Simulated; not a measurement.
Species: LiCl, charge 0, multiplicity 1. 
Structure (B3LYP-D3(BJ)/def2-TZVP minimum search):
```
Li
Cl 1 2.0169
```
Charge 0, spin multiplicity 1.

Basis-set convergence of Hartree-Fock and MP2 correlation energies (hartree) with the program. Valence correlation only, unless marked. Spin-orbit coupling is left out. Non-relativistic.

```
basis       functions       E(HF)  E(corr, MP2)
----------  ---------  ----------  ------------
def2-SVP           27  -466.87619      -0.13729
def2-TZVPP         61  -467.04132      -0.20088
def2-QZVPP        105  -467.05540      -0.22357
```

Extrapolating the two largest sets (X = 3 and 4) as X^-3: E(corr) = (64·(-0.22357) - 27·(-0.20088))/37 = -0.2401 Eh, an estimate of the basis-set limit. The largest set recovers 93.1 % of it, the smallest 57.2 %.
